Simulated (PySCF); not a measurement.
Cartesian coordinates in Å; atom numbers follow the order of the lines, from 1:
```xyz
12

C     1.9204   -0.0791   -0.0917
O     0.9258    0.8828   -0.1927
C    -0.3812    0.3643   -0.0409
C    -1.5551    1.1124   -0.0328
N    -2.6045    0.2999    0.1270
N    -2.1599   -0.9547    0.2264
C    -0.8244   -0.9431    0.1278
H     2.8796    0.4367   -0.2039
H     1.8341   -0.8461   -0.8770
H     1.9006   -0.5903    0.8831
H    -1.6748    2.1801   -0.1353
H    -0.2593   -1.8637    0.1839
```

Total charge -1.

Geometry: GFN2-xTB; GIAO shifts from PySCF 2.14.0 with density-fitted response routines, gas phase, non-relativistic, averaged over equivalent atoms.

At OLYP/pcSseg-1 (144 basis functions, 18 s wall time on 1 thread of an Intel Xeon Platinum 8488C, shared host):
| atoms | δ (ppm) |
| --- | --- |
| C3 | 148.8 |
| C4/C7 | 110.9 |
| C1 | 57.9 |
| O2 | 66.4 |
| N5/N6 | 343.8 |
| H11/H12 | 6.77 |
| H8/H9/H10 | 3.80 |

References, each an isolated molecule treated in the same way: TMS for ¹³C (σref 183.31) and ¹H (σref 31.74); ¹⁷O (σref 336.00) against H2O; NH3 for ¹⁵N (σref 267.03).

Task: Predict the values at X3LYP/def2-SVPD on the same geometry.

Result: 
| atoms | δ at X3LYP/def2-SVPD | change |
| --- | --- | --- |
| C3 | 145.0 | -3.8 |
| C4/C7 | 111.0 | +0.1 |
| C1 | 54.9 | -3.0 |
| O2 | 37.2 | -29.2 |
| N5/N6 | 332.5 | -11.3 |
| H11/H12 | 6.96 | +0.19 |
| H8/H9/H10 | 3.93 | +0.13 |

Shifts are taken against calculated references (same method and geometry level): ¹³C (σ = 190.47 ppm) and ¹H (σ = 31.98 ppm) against TMS; ¹⁷O (σ = 337.09 ppm) against H2O; ¹⁵N (σ = 267.10 ppm) vs NH3.

The largest change is at O2 (ether oxygen). Cost: 183 basis functions, 23 s wall time on 1 thread of an Intel Xeon Platinum 8488C, shared host. The order of the carbon signals is the same at both levels.

Experimental scales use liquid or dissolved standards, which lie at an offset from isolated NH3 (liquid NH3: subtract about 20 ppm) and H2O (liquid H2O: subtract about 36 ppm). Unscaled 15N shifts of sp2 nitrogen often come out too high even then, by a few to some tens of ppm.
